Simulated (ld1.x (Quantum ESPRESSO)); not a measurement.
Results of a calculation; reference values are marked as such.
## Pseudopotentials across the periodic table

Generated with ld1.x 7.5 (TM, RRKJ, ultrasoft, PAW), atompaw 4.2 or ONCVPSP 4.0.1. The cutoff is in Ry: for ld1.x and atompaw files where the sum of valence levels is converged to 10 mRy in a Bessel basis, for ONCV files where the hardest occupied wave has 1 mHa per electron of residual kinetic energy. The error is the largest all-electron minus pseudo excitation energy over each file’s own test configurations (ionisations up to +4, promotions, holes and added fractions of an electron), all of which were solved. The labels leave out finer settings (local radius, basis sizes, second energies), which also bear on the numbers. Spin-polarised tests are not counted. The rows are a selection from randomly drawn settings: files with unsolved tests, undetermined cutoffs or missed reference levels are left out.

A true bound ghost makes a file unfit for plane-wave use even where its test errors are small: the radial tests pick states by their node count and pass the ghost by.

```csv
element,potential,cutoff (Ry),largest error (meV),bound ghosts
C,"TM, PBE, scalar-relativistic, rc 0.75/1.95/2.00 (spd), local s, core correction yes, reference 2s2 2p0",140,+432,none
Ti,"TM, PBE, scalar-relativistic, rc 2.25/2.90/2.55 (spd), local s, core correction no, reference 3d2 4s2 4p0",35,+489,none
Ge,"ultrasoft, PBE, scalar-relativistic, rc 1.95/2.20/1.55 (spd), local smoothed, core correction yes, reference 4s2 4p2",8,-277,none
Ru,"TM, PBE, scalar-relativistic, rc 1.05/1.60/1.75 (spd), local d, core correction no, reference 4s2 4p6 4d7 5s0 5p0",110,-78,none
Te,"TM, PW91, scalar-relativistic, rc 1.70/1.50/1.50 (spd), local p, core correction yes, reference 4d10 5s2 5p2",100,-176,s
Ac,"TM, PBE, fully relativistic, rc 2.80/1.80/3.10/3.45 (spdf), local s, core correction no, reference 6p6 6d1 7s2 7p0",40,-214,none
Am,"TM, PBE, fully relativistic, rc 2.75/3.70/3.75 (spd), local s, core correction yes, reference 6d1 7s2 7p0",10,-131,none
```

(1) Fill in the row for Nb: RRKJ, Wu–Cohen, scalar-relativistic, rc 1.05/2.20/1.65 (spd), local s, core correction no, reference 4s2 4p6 4d3.5 5s0 5p0.

## Answers

(1) cutoff 90 Ry, largest error +121 meV, bound ghosts: none.

Run times: 8 timed runs behind this took 0.63 to 2.7 s of wall time each (median 1.5 s), on one thread (processor not recorded).
